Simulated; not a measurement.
The numbers below are computed, except where a source is named.
All-electron atom: the astatine ion At3+ in [Hg] 6p1 6d1 (not the ground configuration). Level of theory: scalar-relativistic Kohn-Sham, exchange-only PBE, spin-polarised, spherical densities, point nucleus; open shells are filled with parallel spins first (spin-orbit coupling, left out, can overturn this in heavy ions) (a radial shooting solver on a logarithmic mesh with Libxc functionals).

Unscreened Slater integrals over Kohn-Sham orbitals (hartree). They are taken over the spin-up orbitals. Empty in this configuration: 7s.

integral,value
"F0(6d,6d)",0.28115
"F2(6d,6d)",0.15375
"F4(6d,6d)",0.10446
"F0(6d,6p)",0.32101
"F2(6d,6p)",0.15506
"G1(6d,6p)",0.16234
"G3(6d,6p)",0.10376
"F0(6d,6s)",0.33481
"G2(6d,6s)",0.077710
"F0(6d,5d)",0.35620
"F2(6d,5d)",0.080851
"F4(6d,5d)",0.035321
"G0(6d,5d)",0.016920
"G2(6d,5d)",0.021854
"G4(6d,5d)",0.018321
"F0(6d,7s)",0.24896
"G2(6d,7s)",0.094685
"F0(6p,6p)",0.39991
"F2(6p,6p)",0.22055
"F0(6p,6s)",0.43497
"G1(6p,6s)",0.27452
"F0(6p,5d)",0.48580
"F2(6p,5d)",0.16275
"G1(6p,5d)",0.057528
"G3(6p,5d)",0.051650
"F0(6p,7s)",0.27226
"G1(6p,7s)",0.034442
"F0(6s,6s)",0.48694
"F0(6s,5d)",0.57219
"G2(6s,5d)",0.11327
"F0(6s,7s)",0.28158
"G0(6s,7s)",0.016732
"F0(5d,5d)",0.80835
"F2(5d,5d)",0.42661
"F4(5d,5d)",0.28739
"F0(5d,7s)",0.29856
"G2(5d,7s)",0.016941
"F0(7s,7s)",0.22963

Derived for the open shells (J is the average intra-shell exchange parameter used in DFT+U). 6p: J = F2/5 = 0.04411 hartree. 6d: Racah B = F2/49 - 5 F4/441 = 0.001953 hartree, C = 35 F4/441 = 0.008291 hartree, C/B = 4.24, F4/F2 = 0.679, J = (F2 + F4)/14 = 0.01844 hartree.

Cost: the run behind this took 0.48 s (wall time) on one thread (processor not recorded).
